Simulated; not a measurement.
Two structures of CH₅BOS, closed shell, reached by relaxing down either side of one saddle point (PBE0-D4/def2-TZVP). Energies are electronic, without zero-point energy. Computed with an electronic-structure code (basis: def2-TZVPP and def2-QZVPP); correlated methods freeze the cores. Extrapolation: Hartree–Fock as exp(−7.88 √X), correlation as X^−2.97. First:

```csv
atom,x (Å),y (Å),z (Å)
B1,-0.8530,-0.4567,0.3750
O2,0.0724,0.4667,0.0599
C3,1.2413,0.1307,-0.6608
S4,-2.3347,-0.0024,1.2943
H5,-2.0421,1.3042,1.4151
H6,-0.7342,-1.6078,0.0614
H7,1.2674,-0.9346,-0.9050
H8,2.1145,0.3853,-0.0569
H9,1.2682,0.7145,-1.5831
```

Second:

B1  (-1.117, -0.728, 0.605)
O2  (-0.396, 0.364, -0.273)
C3  (1.014, 0.282, -0.570)
S4  (-2.117, -0.056, 1.773)
H5  (-0.661, 1.180, 0.201)
H6  (-0.754, -1.794, 0.211)
H7  (1.177, -0.701, -1.004)
H8  (1.595, 0.393, 0.346)
H9  (1.258, 1.060, -1.290)
(Å)

Which bonds change from the first to the second?

CH₅BOS ([CH3][O][BH][SH]) → CH₄O ([CH3][OH]) + BHS ([BH][S]) (still joined by a long B–O bond); bonds formed: O2–H5; bonds broken: S4–H5; bonds weakened to dative contacts: B1–O2.

Give the saddle point's structure and its height above each. (An estimate is asked for; the value comes from the calculation.)

By the calculation: 181.7 kJ/mol above the first and 32.5 kJ/mol above the second (CCSD(T) at an estimated basis limit (MP2 extrapolated from triple and quadruple zeta, plus CCSD(T) − MP2 in triple zeta)).
```xyz
9
angstrom
B -1.0571 -0.7282 0.5040
O -0.3809 0.3051 -0.3210
C 1.0272 0.2842 -0.5844
S -1.9596 0.1925 1.6489
H -0.8995 0.9832 0.4788
H -0.8422 -1.8683 0.2429
H 1.2747 -0.6720 -1.0443
H 1.5852 0.4057 0.3463
H 1.2520 1.0977 -1.2712
```

T1 diagnostic: at most 0.017.

Labels in which every atom is bracketed show which atoms are joined, not bond orders.

For scale, one of the runs: CCSD(T)/def2-TZVPP, 205 basis functions, launched by `dft run in.yaml --threads 4 --pin off --events-out ev --progress --plain --max-ram 9574MiB`. Hardware: 4 CPU threads of an Arm Neoverse V1, shared host. Wall time 53 s; peak host memory 2.7 GiB.
